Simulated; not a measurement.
All-electron atom: U4+ in [Rn] 5f2. All-electron calculation, Dirac Kohn-Sham, PBE, spin-unpolarised, spherical densities, finite nucleus; open shells fill j = l - 1/2 first; Fermi nuclear charge, rms radius 5.8571 fm. Program: a radial shooting solver on a logarithmic mesh with Libxc functionals.

Normalised radial functions P(r) = r R(r) (large component), r in bohr:

r	5p3/2	6p1/2	5f7/2
0.0009754	0.0029	0.0107	0.0000
0.001311	0.0049	0.0141	0.0000
0.001763	0.0084	0.0188	0.0000
0.002352	0.0141	0.0250	0.0000
0.003162	0.0237	0.0338	0.0000
0.004251	0.0392	0.0460	0.0000
0.00567	0.0630	0.0621	0.0000
0.007623	0.1002	0.0839	0.0000
0.01025	0.1538	0.1113	0.0001
0.01367	0.2229	0.1413	0.0003
0.01838	0.3053	0.1691	0.0010
0.02471	0.3776	0.1804	0.0027
0.03295	0.3969	0.1558	0.0072
0.04431	0.3038	0.0734	0.0183
0.05957	0.0534	-0.0660	0.0435
0.07945	-0.2923	-0.2055	0.0929
0.1068	-0.5427	-0.2415	0.1808
0.1436	-0.3915	-0.0721	0.3038
0.1915	0.1907	0.2173	0.4186
0.2575	0.7496	0.3458	0.4454
0.3462	0.5607	0.0633	0.2852
0.4618	-0.3726	-0.3909	-0.0651
0.6209	-1.2445	-0.4766	-0.5093
0.8347	-1.2774	0.0521	-0.8386
1.113	-0.7293	0.7098	-0.9159
1.497	-0.2356	0.9510	-0.7678
2.012	-0.0406	0.6861	-0.5029
2.684	-0.0035	0.3015	-0.2538
3.609	-0.0001	0.0734	-0.0885
4.852	0.0000	0.0085	-0.0184

5p3/2: eigenvalue -231.21 eV, 3 radial nodes at r = 0.0625, 0.177, 0.417 bohr, <r> = 0.773 bohr, 90 % of the charge inside 1.10 bohr. 6p1/2: eigenvalue -65.352 eV, 4 radial nodes at r = 0.0523, 0.155, 0.360, 0.817 bohr, <r> = 1.59 bohr, 90 % of the charge inside 2.27 bohr. 5f7/2 (empty): eigenvalue -38.997 eV, 1 radial node at r = 0.441 bohr, <r> = 1.34 bohr, 90 % of the charge inside 2.11 bohr.

The calculation behind this took 0.25 s of wall time on one thread (processor not recorded).
